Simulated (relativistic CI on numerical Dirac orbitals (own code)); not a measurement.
Sensitivity of the levels of Lr68+ to α and to the nuclear radius

Computed by Dirac-Coulomb-Breit CI, orbitals from a KLI potential per configuration, derivatives by finite differences, unscaled Slater integrals, QED left out (own radial code, finite nucleus).

CI space (outside the closed core [Ar] 3d10): 4s2 4p5, 4s2 4p4 4d, 4s 4p6, 4s2 4p3 4d2, 4s2 4p4 4f, 4s 4p5 4d, 4s2 4p3 4f2, 4s 4p5 4f. Levels of other configurations are missing.

With x = (α/α₀)² − 1 an excitation energy changes as ω = ω₀ + qx; K = 2q/ω₀ is the relative enhancement. Terms are leading LS components, so labels can repeat. The field-shift factor is F = δν/δ⟨r²⟩ for the transition from the lowest level.

Lowest level 4s2 4p5 2P°_3/2.

| Level | ω₀ (cm⁻¹) | q (cm⁻¹) | K | F (GHz/fm²) |
| --- | --- | --- | --- | --- |
| 4s2 4p4 4d 4D_3/2 | 2127025 | 163100 | 0.153 | 203 |
| 4s2 4p4 4d 4D_5/2 | 2173255 | 173800 | 0.16 | 203 |
| 4s2 4p4 4d 4P_1/2 | 2179159 | 173500 | 0.159 | 169 |
| 4s2 4p4 4d 2F_7/2 | 2187785 | 161700 | 0.148 | 197 |
| 4s2 4p4 4d 2D_3/2 | 2307510 | 172900 | 0.15 | 206 |
| 4s2 4p4 4d 2F_7/2 | 3018678 | 1.09e+06 | 0.722 | 332 |
| 4s2 4p4 4d 4F_9/2 | 3028584 | 1.089e+06 | 0.719 | 329 |
| 4s2 4p4 4d 2P_1/2 | 3099211 | 1.112e+06 | 0.718 | 206 |
| 4s2 4p4 4d 2D_5/2 | 3207619 | 1.096e+06 | 0.683 | 347 |
| 4s2 4p4 4d 2P_3/2 | 3289156 | 1.112e+06 | 0.676 | 332 |
| 4s2 4p4 4d 2D_5/2 | 3334087 | 1.116e+06 | 0.67 | 314 |
| 4s2 4p3 4d2 4F°_3/2 | 4283513 | 357200 | 0.167 | 354 |
| 4s2 4p3 4d2 2F°_5/2 | 4333150 | 367100 | 0.169 | 335 |
| 4s2 4p3 4d2 4D°_1/2 | 4334210 | 371200 | 0.171 | 296 |
| 4s2 4p3 4d2 2G°_7/2 | 4339038 | 357900 | 0.165 | 368 |
| 4s2 4p3 4d2 2P°_3/2 | 4457950 | 375600 | 0.169 | 352 |
| 4s2 4p5 2P°_1/2 | 4605041 | 7.127e+06 | 3.1 | -7380 |
| 4s2 4p3 4d2 4G°_9/2 | 5161850 | 1.276e+06 | 0.495 | 499 |
| 4s2 4p3 4d2 2F°_7/2 | 5182223 | 1.28e+06 | 0.494 | 482 |
| 4s2 4p3 4d2 4D°_5/2 | 5239281 | 1.287e+06 | 0.491 | 491 |
| 4s2 4p3 4d2 2F°_5/2 | 5253585 | 1.276e+06 | 0.486 | 452 |
| 4s2 4p3 4d2 4P°_1/2 | 5255599 | 1.301e+06 | 0.495 | 411 |
| 4s2 4p3 4d2 4D°_3/2 | 5257034 | 1.297e+06 | 0.493 | 408 |

At this charge energies of transitions that change n are usually good to better than 1 %, and those within a shell (Δn = 0) to a few per cent.
